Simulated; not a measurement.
Program: an electronic-structure code.

The input (input.yaml):

```yaml
crystal:
  periodic: [false, false, false]
  atoms:
    - { symbol: Ta, position_ang: [-0.448686, 0.381042, 0.015265] }
    - { symbol: Cl, position_ang: [1.770281, 1.197847, 0.056989] }
    - { symbol: "N", position_ang: [0.08617, -0.559566, 1.671272] }
    - { symbol: H, position_ang: [-0.525631, -1.199807, 2.185943] }
    - { symbol: H, position_ang: [1.031633, -0.525719, 2.063528] }
    - { symbol: Cl, position_ang: [-0.190758, -0.564529, -2.09867] }
    - { symbol: O, position_ang: [-1.208196, 2.10744, 0.104135] }
    - { symbol: H, position_ang: [-1.468517, 2.755502, 0.781232] }
    - { symbol: Cl, position_ang: [-2.523598, -0.695101, 0.379174] }
    - { symbol: H, position_ang: [2.19099, -2.500581, -0.696754] }
    - { symbol: H, position_ang: [2.721712, -2.102329, -0.308216] }
basis:
  gaussian: { orbitals: def2-SVP }
hamiltonian:
  xc: pbe
  dispersion: d4
neb:
  order_check: false
  images: 5
  f_tol: 0.05
  max_iterations: 8
  max_displacement: 0.02
  optimiser: bfgs
  final_atoms:
    - { symbol: Ta, position_ang: [-0.68148444, -0.25632968, -0.0693316] }
    - { symbol: Cl, position_ang: [3.13327932, 0.23917248, 0.69418583] }
    - { symbol: "N", position_ang: [-0.03557053, -0.65298154, 1.77328556] }
    - { symbol: H, position_ang: [-0.17917426, -1.53155076, 2.28621024] }
    - { symbol: H, position_ang: [0.78793487, -0.17159708, 2.16593325] }
    - { symbol: Cl, position_ang: [-1.06101309, -0.4219361, -2.41015846] }
    - { symbol: O, position_ang: [-0.36927429, 1.58150476, -0.00501729] }
    - { symbol: H, position_ang: [-0.66687412, 2.50517849, -0.03001688] }
    - { symbol: Cl, position_ang: [-2.5551373, -1.58707544, 0.34542466] }
    - { symbol: H, position_ang: [0.84161937, -1.0013014, -0.58505931] }
    - { symbol: H, position_ang: [2.22109447, -0.40888471, -0.011558] }
  initial_path: idpp
```

Command:

```bash
$ dft run input.yaml --threads 4 --pin off --max-ram 5120MiB --backend cpu --events-out ev --progress --plain --runs-dir out
```

Question: What happens when this is run?

Answer: The program refused the input.

```
Error: YAML parse error: error: line 26 column 14: unknown variant `bfgs`, expected one of quadratic_models, fire, lbfgs
  --> <input>:26:14
   |
24 |   max_iterations: 8
25 |   max_displacement: 0.02
26 |   optimiser: bfgs
   |              ^ unknown variant `bfgs`, expected one of quadratic_models, fire, lbfgs
27 |   final_atoms:
28 |     - { symbol: Ta, position_ang: [-0.68148444, -0.25632968, -0.0693316] }
```

Timing: the PBE-D4/def2-SVP path search behind this (11 atoms in its input) lasted 0.02 s of wall time on 4 threads of Arm Neoverse V2. The host was shared, and the program was a development build.
